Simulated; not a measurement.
Relaxation of CH$_{6}$ClNSi$_{2}$ (11 atoms, charge 0, multiplicity 1), to a largest force component of 0.02 eV/Å in at most 40 steps.

Theory: RKS r2SCAN-D4/STO-3G.

```xyz
11
Properties=species:S:1:pos:R:3:forces:R:3
C -1.930 1.391 0.372 -6.87 4.82 -1.51
N -0.945 0.783 0.759 4.69 -2.74 3.50
Si -0.024 0.007 -0.494 2.92 -2.87 0.18
Si 1.754 -1.352 0.346 -2.59 -0.28 1.56
Cl 0.794 1.430 -1.744 0.41 1.02 -0.79
H -2.610 1.964 1.104 0.73 -0.77 -0.67
H -2.280 1.535 -0.689 0.02 -0.06 0.13
H -0.903 -0.757 -1.322 -0.53 -0.36 -0.37
H 2.425 -2.004 -0.721 0.41 -0.19 -0.57
H 2.675 -0.604 1.187 -0.09 -0.06 -0.26
H 1.109 -2.450 1.222 0.88 1.49 -1.19
```

Problem. Where does it end, and by what steps?

Solution. The forces met the threshold. Limits of this set-up: minimal basis. After 18 steps the energy has fallen by 0.937 eV; H7 moved furthest, 1.33 Å.

```tsv
step	energy less start (eV)	largest force component (eV/Å)	accepted
0	0.0000	6.869	yes
1	-0.6132	1.483	yes
2	-0.5595	2.233	no
3	-0.7189	0.833	yes
4	-0.7469	0.411	yes
5	-0.7691	0.310	yes
6	-0.7847	0.619	yes
7	-0.8068	0.723	yes
8	-0.8578	0.351	yes
9	-0.8961	0.159	yes
10	-0.8986	0.502	yes
11	-0.9163	0.434	yes
12	-0.8678	0.634	no
13	-0.8791	2.858	no
14	-0.9322	0.121	yes
15	-0.9355	0.113	yes
16	-0.9365	0.093	yes
17	-0.9369	0.082	yes
18	-0.9371	0.012	yes
```

```xyz
11
Properties=species:S:1:pos:R:3
C -1.724 1.477 0.493
N -1.423 0.210 0.488
Si -0.178 -0.346 -0.702
Si 1.610 -1.213 0.387
Cl 0.434 1.238 -1.988
H -2.482 1.842 1.214
H -1.294 2.258 -0.174
H -0.852 -1.304 -1.560
H 2.550 -1.748 -0.571
H 2.261 -0.194 1.177
H 1.161 -2.277 1.256
```

The run took 61 s on 1 thread of Intel(R) Xeon(R) Processor @ 2.70GHz (shared host), peak memory 0.16 GiB.
